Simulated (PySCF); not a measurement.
Stepwise substitution at one centre (B CH3-OH). Isolated molecules, 0 K electronic values unless said otherwise. One relaxed conformer stands for each flexible species; it need not be the lowest. Strings in code marks are SMILES.

Quantity: redistribution energy (mixed species minus the weighted end members), in kcal/mol. The end members are B(CH3)3 and B(OH)3. The B(OH)3 used is a planar, polar conformer with one O–H turned the other way, which lies above the non-polar C3h minimum. This makes the values more negative than they would be from the minimum, most of all for two OH groups.

Level 1: B3LYP-D3(BJ)/def2-TZVP // PBE0-D3(BJ)/def2-TZVP (PySCF)
Level 2: PBE-D3(BJ)/def2-TZVP // PBE0-D3(BJ)/def2-TZVP (PySCF)
Level 3: B3LYP/6-31G* // PBE0-D3(BJ)/def2-TZVP (PySCF)
Level 4: frozen-core MP2/6-31G* // PBE0-D3(BJ)/def2-TZVP (PySCF)

```
species                                                                         level 2  level 3  level 4
------------------------------------------------------------------------------  -------  -------  -------
1 of 3 CH3 replaced by OH: `CB(C)O` (C–B–O–H torsion 178°)                        -4.23    -4.71    -4.38
2 of 3 CH3 replaced by OH: `CB(O)O` (O–B–O–H torsion 0°, O–B–O–H torsion 180°)    -5.92    -6.59    -6.38
```

Task: What does level 1 give for each?

Result: 
- 1 of 3 CH3 replaced by OH: `CB(C)O` (C–B–O–H torsion 178°): -3.83
- 2 of 3 CH3 replaced by OH: `CB(O)O` (O–B–O–H torsion 0°, O–B–O–H torsion 180°): -5.60
